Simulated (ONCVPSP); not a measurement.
# U: one change to an ONCV potential, before and after

ONCVPSP 4.0.1 input, shortened (lines: element, Z, core and valence counts, functional; n l f; lmax; l rc ep ncon nbas qcut; lloc lpopt rc5 dvloc0; l nproj debl; icmod fcfact rcfact), PBE, scalar-relativistic:

```
  U 92.00   13    6        4      upf
    1    0    2.00
    2    0    2.00
    2    1    6.00
    3    0    2.00
    3    1    6.00
    3    2   10.00
    4    0    2.00
    4    1    6.00
    4    2   10.00
    4    3   14.00
    5    0    2.00
    5    1    6.00
    5    2   10.00
    5    3    3.00
    6    0    2.00
    6    1    6.00
    6    2    1.00
    7    0    1.75
    7    1    0.25
    3
    0    2.50    0.00    4    7    6.30
    1    2.80    0.00    4    7    5.10
    2    3.85    0.00    4    9    4.60
    3    1.55    0.00    3    7   12.50
    3    5    1.55    0.00
    0    3    1.00
    1    2    1.00
    2    3    0.60
    3    0    1.00
    1    0.60    0.00
```

Change: d: qcut 6.5.

Cutoffs: the cutoffs (Ha) at which the residual kinetic energy of the hardest occupied pseudo-wave falls to 1 and 0.1 mHa per electron; they do not see the model core or the augmentation charge, which bear on the density cutoff. Errors are all-electron minus pseudo energies relative to the spin-unpolarised reference configuration.

How do hardness, ghosts and transferability respond?

The potential gets neither clearly harder nor softer (50 Ha and 57 Ha → 50 Ha and 57 Ha); the bound ghosts move from p, s to d, p, s; the lowest positive-energy flag moves from d at 58.2 eV to none; the number of tests with a reliable result goes from 4 to 3; the errors of the 3 common tests hardly move; the range in which the d phases agree widens (upper end 2.1 → at the end of the scan).

```csv
quantity,base,changed
"cutoff, loose",50 Ha,50 Ha
"cutoff, tight",57 Ha,57 Ha
loose cutoff by channel,"s 12 Ha, p 4.9 Ha, d 4.9 Ha, f 50 Ha","s 12 Ha, p 4.9 Ha, d 10 Ha, f 50 Ha"
bound ghosts,"s, p","s, p, d"
GHOST(+) flags under 300 eV,d at 58.2 eV,none
tests with a reliable result,4 of 4,3 of 4
"error for 5f3 6s2 6p6 6d1 7s2 7p0, meV [ΔE -0.78 eV]",+0.4,+0.4
"error for 5f3 6s2 6p6 6d1 7s1 7p0, meV [ΔE 5.93 eV]",-3.6,-3.2
"error for 5f3 6s2 6p6 6d1 7s0 7p0, meV [ΔE 17.98 eV]",-10,-9.2
s: phases at 2.53 bohr within 0.05 rad from the reference energy up to (Ha; the scan ends near 5),to the end of the scan,to the end of the scan
p: phases at 2.84 bohr within 0.05 rad from the reference energy up to (Ha; the scan ends near 5),3.8,3.8
d: phases at 3.90 bohr within 0.05 rad from the reference energy up to (Ha; the scan ends near 5),2.1,to the end of the scan
f: phases at 1.57 bohr within 0.05 rad from the reference energy up to (Ha; the scan ends near 5),3.1,3.1
"rms error of d²Exc/dni dnj with the model core, mHa",0.70,0.75
```

 A true bound ghost makes a file unfit for plane-wave use even where its test errors are small: the radial tests pick states by their node count and pass the ghost by.

The phases are scanned on a grid, which can step over a narrow ghost, so a range of agreement may be shorter than given.

Of two timed runs behind this, the shorter took 7.1 s of wall time and the longer 7.7 s, on one thread (processor not recorded).
